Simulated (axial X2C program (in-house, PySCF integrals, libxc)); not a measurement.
**Levels of NhO by electron attachment to NhO⁺ (EOM-EA-CCSD)**

Computed with an in-house all-electron X2C program for linear molecules (integrals from PySCF): two-component X2C with atomic mean-field Coulomb and Gaunt terms, Gaussian nuclei, basis Nh dyall-acv3z, O dyall-av3z with contracted cores.

R = 2.164 Å (near the PBE0 minimum at charge 0 of the determinant lowest at the starting distance; the state shown can have its own minimum elsewhere).

Hartree–Fock spinors of NhO⁺ (one of each Kramers pair; a window near the gap, which can cut inner shells):

```json
{"ω": "1/2", "occupied": "yes", "ε (eV)": "-24.77", "character": "43% Nh d, 42% O p, 12% Nh s"}
{"ω": "3/2", "occupied": "yes", "ε (eV)": "-24.62", "character": "69% Nh d, 29% O p"}
{"ω": "5/2", "occupied": "yes", "ε (eV)": "-23.94", "character": "100% Nh d"}
{"ω": "1/2", "occupied": "yes", "ε (eV)": "-23.53", "character": "59% Nh d, 25% Nh s, 14% O p"}
{"ω": "3/2", "occupied": "yes", "ε (eV)": "-22.51", "character": "66% O p, 31% Nh d"}
{"ω": "1/2", "occupied": "yes", "ε (eV)": "-20.62", "character": "41% Nh s, 41% O p, 6% Nh d"}
{"ω": "1/2", "occupied": "no", "ε (eV)": "-6.52", "character": "62% O p, 28% Nh p, 4% Nh d"}
{"ω": "1/2", "occupied": "no", "ε (eV)": "-5.90", "character": "74% Nh p, 18% O p, 3% O d"}
{"ω": "3/2", "occupied": "no", "ε (eV)": "-3.67", "character": "85% Nh p, 11% O p"}
{"ω": "1/2", "occupied": "no", "ε (eV)": "-2.63", "character": "74% Nh s, 13% Nh p, 6% O s"}
{"ω": "1/2", "occupied": "no", "ε (eV)": "-2.56", "character": "65% Nh p, 20% Nh s, 8% O p"}
{"ω": "1/2", "occupied": "no", "ε (eV)": "-1.74", "character": "96% Nh p, 3% O p"}
```

Levels of NhO obtained by attaching an electron to NhO⁺:

```json
{"Ω": "1/2", "binding energy (eV)": "9.019", "above lowest (cm⁻¹)": "0", "attached spinor": "48% O pπ, 34% O pσ, 8% Nh pσ", "one-particle weight": "0.86"}
{"Ω": "1/2", "binding energy (eV)": "6.375", "above lowest (cm⁻¹)": "21326", "attached spinor": "75% Nh pπ, 10% Nh pσ", "one-particle weight": "0.92"}
{"Ω": "3/2", "binding energy (eV)": "4.106", "above lowest (cm⁻¹)": "39632", "attached spinor": "85% Nh pπ, 10% O pπ", "one-particle weight": "0.82"}
```

This point took 61 s on 1 thread of Intel(R) Xeon(R) Processor @ 2.30GHz, with other jobs on the host.

Reference electrons by ω block (each with its −ω partner): 1/2: 32, 3/2: 18, 5/2: 8, 7/2: 2. 18 electrons of NhO⁺ correlated (inner shells frozen), 92 natural virtual spinors (a truncated set); levels can be off by some tenths of an eV. Roots sought by Ω: (1/2: 5, 3/2: 4, 5/2: 2, 7/2: 1); rows need 60 % one-particle weight and stop where some Ω has no more roots. Missing are any skipped roots, higher Ω and states of a further excitation; these come out far too high here and may in truth be low or lowest. T1 of the reference 0.017 (Lee–Taylor). The reference was not checked to be the lowest state of its species. Number of frozen shells: Nh 6 s, 5 p, 3 d, 2 f; O 1 s. Large amplitudes in the reference (orbital relaxation or multireference character) lower the reliability.
